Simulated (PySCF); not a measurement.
**A series of derivatives of CC(F)[SiH2]C=O**

Parent skeleton `[CH3:1][CH:2]([F:3])[SiH2:4][CH:5]=[O:6]`; one hydrogen on atom 4 is replaced by X. Hydrogens on one atom are averaged.

Theoretical values (PySCF 2.14.0 with density-fitted response routines): shielding tensors at PBE0/pcSseg-1 (GIAO), geometry: GFN2-xTB. One conformer, one averaged value for each set of equivalent atoms, no relativistic terms, no solvent model.

Referencing at the same level of theory: $^{13}$C, $^{29}$Si, $^{1}$H against TMS; $^{19}$F vs CFCl3; $^{17}$O vs H2O.

Four derivatives gave (δ, ppm):
| compound | C1 | C2 | F3 | Si4 | C5 | O6 | H(C1) | H(C2) | H(Si4) |
| --- | --- | --- | --- | --- | --- | --- | --- | --- | --- |
| 1 | 21.4 | 87.0 | -244.8 | -52.5 | 243.7 | 952.4 | 1.78 | 5.17 | 4.30 |
| 2 | 17.4 | 89.0 | -246.7 | -46.0 | 244.7 | 940.3 | 1.50 | 5.20 | 4.83 |
| 3 | 21.0 | 88.6 | -246.5 | -45.7 | 248.7 | 965.9 | 1.64 | 5.47 | 4.81 |
| 4 | 21.3 | 87.6 | -246.6 | -34.5 | 251.3 | 944.5 | 1.67 | 5.03 | 4.40 |

Their substituents are CH2F, CHF2, OCHO, iPr. Which is which?

Results:

1: X = CHF2 (C[C@@H](F)[Si@@H](C=O)C(F)F); 2: X = OCHO (C[C@@H](F)[Si@H](C=O)OC=O); 3: X = CH2F (C[C@@H](F)[Si@@H](C=O)CF); 4: X = iPr (CC(C)[Si@@H](C=O)[C@@H](C)F).

Unscaled 19F shifts against computed CFCl3 carry errors that often reach 10 to 50 ppm. Unscaled 17O shifts of doubly bonded oxygen tend to come out too high, by tens of ppm or more. Experimental scales use liquid or dissolved standards, which lie at an offset from isolated H2O (liquid H2O: subtract about 36 ppm).

Run times: 4 timed runs behind this (PBE0/pcSseg-1 NMR shielding; inputs of 16 to 22 atoms) took 51 to 76 s of wall time each, on one thread of Arm Neoverse N1. The hosts were shared, so the times are rough.
